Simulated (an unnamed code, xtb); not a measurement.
## Redistribution: C4H4BrN + CHCl2F → C4H4FN + CHBrCl2

Species: C4H4BrN `Brc1ccc[nH]1`, singlet; CHCl2F (dichlorofluoromethane) `FC(Cl)Cl`, singlet; C4H4FN `Fc1ccc[nH]1`, singlet; CHBrCl2 `ClC(Cl)Br`, singlet. The partners trade Br for F; both sit on C, so the bond types are kept.

Shapes, held fixed at every level: PBE0-D4/def2-TZVP. Programs: unnamed code, xtb 6.7.1. The zero-point and thermal change to 298 K, harmonic and unscaled (PBE0-D4/def2-TZVP), is -1.3 kJ/mol.

```
             level                    kind  ΔH(298 K) (kJ/mol)  less CCSD(T)/def2-TZVPP core time (sum over the molecules)
          GFN1-xTB          semi-empirical               +22.8                     -9.7                                  –
     HF/def2-TZVPP            Hartree–Fock               +29.9                     -2.6                                  –
  SPW92/def2-TZVPP                     LDA               +28.2                     -4.3                               14 s
PBE0-D4/def2-TZVPP           global hybrid               +29.8                     -2.7                               28 s
wB97X-V/def2-TZVPP  range-separated hybrid               +30.4                     -2.1                               64 s
  CCSD(T)/def2-SVP   coupled cluster or CI               +32.1                     -0.4                               40 s
   CCSD/def2-TZVPP   coupled cluster or CI               +31.2                     -1.3                                  –
CCSD(T)/def2-TZVPP   coupled cluster or CI               +32.5                      0.0                             13 min
```

The highest level, CCSD(T)/def2-TZVPP, gives ΔH(298 K) = +32.5 kJ/mol; the levels span +22.8 to +32.5. The column of differences is taken from that level and isn't an error. No measured value is set beside it here. Relativity is left out for Br unless named. Correlated rows may include outer-core shells of Br, which these sets cover unevenly. Core time is wall time times threads, on shared x86 and Arm servers, and rough.

Timing: wall time, on various AMD EPYC, Arm Neoverse and Intel Xeon processors (where recorded). For example: CCSD(T)/def2-SVP single point in the unnamed code (4 runs, 5 to 10 atoms), 1.3 to 4.3 s each on 2 to 4 threads; wB97X-V/def2-TZVPP single point in the unnamed code (4 runs, 5 to 10 atoms), 3.6 to 5.5 s each on 2 to 4 threads; PBE0-D4/def2-TZVP vibrational analysis in the unnamed code (4 runs, 5 to 10 atoms), 32 s to 1.8 min each on 2 to 4 threads. This isn't a like-for-like benchmark. Some hosts were shared, and the unnamed code was a development build.
